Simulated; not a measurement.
Computed with an electronic-structure code on PBE0-D4/def2-TZVP structures; ΔE is electronic, products minus reactants. CCSD(T)/CBS is the MP2 limit (def2-TZVPP, def2-QZVPP) plus CCSD(T) − MP2 in def2-TZVPP, frozen cores. This one scheme is used for every species. DFT in def2-TZVPP. B3LYP here is the variant with VWN-RPA as its local correlation; programs differ in this. Each species was taken in one conformer, which may not be the lowest.

Consider the formal exchange of groups at a C–Si bond: `CC[Si]S` + `B[SiH2]F` → `B[SiH](F)CC` + `[SiH]S`.

Task: Is it downhill or uphill in electronic energy at CCSD(T)/CBS, and by how much? (An estimate is asked.)

Result: the program gave: Downhill: ΔE = -0.15 eV.

Task: What do these levels give: PBE-D4, B3LYP-D4, ωB97M-V, PBE, PBE0, B3LYP, MP2/def2-TZVPP, CCSD/def2-TZVPP, HF/def2-QZVPP, MP2/def2-QZVPP, HF/CBS(def2), MP2/CBS(def2)? (An estimate is asked.)

Result: The calculation gave: PBE-D4 -0.15, B3LYP-D4 -0.15, ωB97M-V -0.16, PBE -0.15, PBE0 -0.16, B3LYP -0.16, MP2/def2-TZVPP -0.13, CCSD/def2-TZVPP -0.16, HF/def2-QZVPP -0.16, MP2/def2-QZVPP -0.12, HF/CBS(def2) -0.16, MP2/CBS(def2) -0.12 eV.

Largest T1 diagnostic among the species: 0.016.

Wall times of runs on species here (4 to 13 atoms): PBE-D4/def2-TZVPP single point (4 runs), 1.1 to 4.8 s each on 2 to 4 threads; PBE0-D4/def2-TZVP vibrational analysis (3 runs), 30 s to 6.8 min each on 2 threads. They ran on Arm Neoverse V2 or Intel Xeon Platinum 8488C (where recorded). Some hosts were shared, so the times are rough. The program was a development build.
